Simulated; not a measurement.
Results at the PBE0-D4/def2-TZVP geometry: LUMO energy (B3LYP/def2-TZVPP) 0.08 eV; HOMO energy (PBE0/def2-TZVPP) -8.75 eV; HOMO–LUMO gap (PBE/def2-TZVPP) 6.92 eV.

Each molecule was computed in one conformer, which needn't be the lowest.

(1) Which molecule gave them?
A. `[BH2][Ge]([F])([F])[AlH2]`
B. `[CH3][GeH2][BH][AlH2]`
C. `O[SiH](F)C[SiH3]`
D. `F[SiH2]OC[SiH3]`

Answers

(1) C. The others give `[BH2][Ge]([F])([F])[AlH2]`: -3.23, -7.54, 2.39; `F[SiH2]OC[SiH3]`: 0.14, -8.51, 6.61; `[CH3][GeH2][BH][AlH2]`: -2.77, -7.11, 2.46.

B3LYP here is the variant with VWN-RPA as its local correlation; programs differ in this.

Wall-clock time of a run on species here: PBE0-D4/def2-TZVP vibrational analysis, 2.3 min. It ran on 4 threads of Arm Neoverse V1. Shared host; development build.
